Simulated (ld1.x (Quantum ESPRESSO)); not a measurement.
**Cutoff test, manganese (Mn), PAW**

* Element: manganese
* Generator: ld1.x (Quantum ESPRESSO) 7.5
* Type: PAW
* Functional: PBEsol
* Relativity: scalar-relativistic
* Frozen core: [Ne]
* Valence charge: 15
* Reference configuration: 3s2 3p6 3d5 4s2 4p0
* Partial waves: 3s (bound): rcut 1.15, rcutus 1.20 bohr; 4s (bound): rcut 1.15, rcutus 1.20 bohr; 3p (bound): rcut 1.40, rcutus 1.70 bohr; 4p (bound, empty): rcut 1.40, rcutus 1.70 bohr; 3d (bound): rcut 1.05, rcutus 1.25 bohr; 3d channel at 0.15 Ry: rcut 1.05, rcutus 1.25 bohr
* Local potential: all-electron potential smoothed inside 1.60 bohr (lloc = -1)
* Core correction: Bessel-smoothed model core inside 0.70 bohr
* Augmentation charge: BESSEL, radius 0.95 bohr

The pseudo-atom Hamiltonian at the reference potential is diagonalised in spherical Bessel functions j_l(qr) that vanish at 20 bohr, with q² up to the cutoff. All-electron valence levels (Ry): 3s -6.2947, 4s -0.3766, 3p -4.0044, 4p -0.0990, 3d -0.4994.

Q: How do the lowest levels (Ry) of each channel move with the cutoff, and are there ghosts?

A:

```
cutoff (Ry)     s #1     s #2     p #1     p #2     d #1    d #2    f #1    f #2  Σ f·Δε (mRy)
          8  -5.3986  -0.2841  -3.4818  -0.0437   0.0556  0.1305  0.1105  0.2347        7888.8
         15  -6.0552  -0.3437  -3.9469  -0.0614   0.0540  0.1236  0.1105  0.2347        3657.8
         25  -6.2621  -0.3683  -4.0017  -0.0714   0.0322  0.0828  0.1105  0.2347        2757.1
         40  -6.2941  -0.3756  -4.0040  -0.0941  -0.3800  0.0604  0.1105  0.2347         604.1
         50  -6.2944  -0.3765  -4.0043  -0.0985  -0.4790  0.0599  0.1105  0.2347         104.5
         70  -6.2947  -0.3767  -4.0044  -0.0989  -0.4986  0.0598  0.1105  0.2347           5.1
        100  -6.2948  -0.3768  -4.0044  -0.0990  -0.4992  0.0598  0.1105  0.2347           1.8
        140  -6.2948  -0.3768  -4.0044  -0.0990  -0.4994  0.0598  0.1105  0.2347           0.4
        400  -6.2948  -0.3768  -4.0044  -0.0990  -0.4995  0.0598  0.1105  0.2347           0.0
```

Result: no extra level below or beside the all-electron valence levels (s, p, d, f tested); 10 mRy is reached at 70 Ry and 1 mRy at 110 Ry.

Cost: the run behind this needed 2 s on one thread (processor not recorded).
